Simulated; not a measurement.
Successive ionisation energies (eV) of one element, from differences of total energies of ions in their ground configurations, starting at charge 88: 13640.0, 13814.1, 15682.4, 15890.9, 33323, 33800, 34262. All-electron calculation, scalar-relativistic Kohn-Sham, r2SCAN, spin-polarised, spherical densities, finite nucleus; open shells are filled with parallel spins first (spin-orbit coupling, left out, can overturn this in heavy ions); meta-GGA in the generalised Kohn-Sham scheme; Fermi nuclear charge, rms radius 5.9 fm (estimated from 0.836 A^(1/3) + 0.57 fm). Program: a radial shooting solver on a logarithmic mesh with Libxc functionals. Which element is it?

Answer. Nobelium (Z = 102). The first species listed is No88+ in [Ne] 3s2 3p2, the last No94+ in [He] 2s2 2p4.

Run times: 8 timed runs behind this took 0.07 to 4.8 s of wall time each (median 0.09 s), on one thread (processor not recorded).
